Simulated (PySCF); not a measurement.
Rf⁶⁶⁺ (rutherfordium, charge +66) across methods

[Kr] 4d2, high-spin 3F determinant. All numbers are calculated (PySCF 2.14, scalar relativity by spin-free X2C-1e, in an even-tempered Gaussian basis (17 s from 11 bohr⁻², ratio 2.5; 14 p from 15 bohr⁻², ratio 2.5; 8 d from 15 bohr⁻², ratio 2.5; 4 f from 60 bohr⁻², ratio 2.7; 3 g from 90 bohr⁻², ratio 2.7)).

| method | E (hartree) | mean ε 4p α (eV) | mean ε 4p β (eV) | mean ε 4d α (eV) | Σ⟨r²⟩ (bohr²) | ⟨S²⟩ |
| --- | --- | --- | --- | --- | --- | --- |
| PBE0 | -34764.03 | -5087.5 | -5075.1 | -4581.1 | 1.074 | 2.000 |
| UHF | -34757.20490 | -5129.0 | -5107.0 | -4613.3 | 1.074 | 2.000 |
| r2SCAN | -34763.85 | -5078.8 | -5067.7 | -4571.9 | 1.074 | 2.000 |
| M06-2X | -34766.59 | -5101.3 | -5088.2 | -4592.3 | 1.074 | 2.000 |
| PBE | -34765.58 | -5073.0 | -5063.7 | -4569.8 | 1.074 | 2.000 |
| revPBE | -34766.93 | -5073.0 | -5063.7 | -4570.0 | 1.074 | 2.000 |

Q: Estimate the same row for LDA.

A: E (hartree) = -34742.55; mean ε 4p α (eV) = -5072.0; mean ε 4p β (eV) = -5063.5; mean ε 4d α (eV) = -4568.4; Σ⟨r²⟩ (bohr²) = 1.074; ⟨S²⟩ = 2.000.

Spin-orbit coupling is strong in this species (close to jj coupling), so the high-spin LS determinant is a model state, not a physical level.
